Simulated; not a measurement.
Consider the ligand exchange at the Si–C bond: `[SiH3][C](=S)[GeH3]` + `[OH][SnH2][OH]` → `[OH][SnH2][O][SiH3]` + `S=[CH][GeH3]`.

Computed with an electronic-structure code on PBE0-D4/def2-TZVP structures; ΔE is electronic, products minus reactants. CCSD(T)/CBS adds triple-zeta CCSD(T) − MP2 to the extrapolated MP2 energy (def2 sets, frozen cores). Functionals use def2-TZVPP. Elements past krypton have def2 core potentials. For Ge, Sn outer-core shells are correlated without core-valence functions, which leaves a few kJ/mol of doubt a bond. Scalar relativity is left out up to krypton. Each species was taken in one conformer, which may not be the lowest.

```csv
level,ΔE (kJ/mol)
PBE,-89.8
HF/CBS(def2),-137.3
```

Task: What does CCSD(T)/CBS give? (Estimate.)

Result: The calculation gave: -104.9 kJ/mol. The listed levels differ from it by 15.1, -32.4 kJ/mol.

Largest T1 diagnostic among the species: 0.014.

In def2-TZVPP, CCSD(T) changes the Hartree–Fock value by +28.7 kJ/mol (the triples alone add +5.1 kJ/mol) and MP2 changes it by +30.4 kJ/mol. From PBE to PBE0 (25 % exact exchange), in def2-TZVPP and without D4, ΔE moves by −8.8 kJ/mol.

CCSD(T)/CBS has its own doubt, a few kJ/mol and more with outer-core shells, so smaller differences from it don't rank the levels.

Wall-clock times of runs on species here (7 to 10 atoms): PBE0-D4/def2-TZVPP single point (4 runs), 1.1 to 4 s each; CCSD(T)/def2-TZVPP single point (4 runs), 28 s to 2.8 min each. They ran on 2 to 4 threads of Arm Neoverse V1 or Arm Neoverse V2. The hosts were shared, so the times are rough. The program was a development build.
